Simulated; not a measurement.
Geometry optimisation, RHF/def2-SVP.

The input (input.yaml):

```yaml
crystal:
  periodic: [false, false, false]
  atoms:
    - { symbol: B, position_ang: [0.6182, 1.375, 0.9503] }
    - { symbol: C, position_ang: [0.118, -0.0788, 0.9403] }
    - { symbol: O, position_ang: [-0.71736, -0.40023, 0.14564] }
    - { symbol: Sb, position_ang: [0.8119, -1.48325, 2.31388] }
    - { symbol: O, position_ang: [0.07611, -0.54506, 3.90674] }
    - { symbol: H, position_ang: [1.3847, 1.8144, 1.7041] }
    - { symbol: H, position_ang: [0.1236, 2.1802, 0.1698] }
    - { symbol: H, position_ang: [-0.6109, -2.47832, 2.1541] }
    - { symbol: H, position_ang: [0.11766, -1.17721, 4.5909] }
basis:
  gaussian: { orbitals: def2-SVP }
hamiltonian:
  xc: hf
relax:
  f_tol: 0.015
  max_steps: 40
output:
  orbitals: {}
```

Command:

```bash
$ dft run input.yaml --threads 1 --pin off --max-ram 2048MiB --backend cpu --events-out ev --progress --plain --runs-dir out
```

Q: Where does it end, and by what steps?

A: It did not converge within its limit. After 39 steps the energy has fallen by 1.912 eV; H7 moved furthest, 2.09 Å. Parted: C2–Sb4. Joined: B1–O5.

```csv
step,energy less start (eV),largest force component (eV/Å),accepted
0,0.0000,2.906,yes
2,-0.4191,1.431,yes
4,-0.5827,0.266,yes
6,-0.6823,1.037,yes
8,-0.7860,0.594,yes
10,-0.9202,0.916,yes
12,-1.2740,1.976,yes
14,-1.6211,0.815,yes
16,-1.7461,1.384,yes
18,-1.8522,1.473,yes
20,-1.8895,0.350,yes
22,-1.8928,0.252,yes
24,-1.8971,0.051,yes
26,-1.8990,0.101,yes
28,-1.9012,0.083,yes
30,-1.9033,0.227,yes
32,-1.9052,0.240,yes
34,-1.9065,0.148,yes
36,-1.9081,0.374,yes
38,-1.9078,0.348,no
39,-1.9120,0.056,yes
```

```xyz
9
Properties=species:S:1:pos:R:3
B 0.280 0.836 1.863
C 0.644 0.122 0.315
O 0.840 -0.114 -0.741
Sb 0.039 -2.414 2.589
O 0.532 -0.196 2.853
H 1.056 1.765 1.885
H -0.876 1.131 1.679
H -1.602 -2.014 2.816
H 1.010 0.090 3.617
```

The run took 59 s on 1 thread of AMD EPYC 9R45 96-Core Processor (Zen 5), on a shared host, peak memory 0.23 GiB.
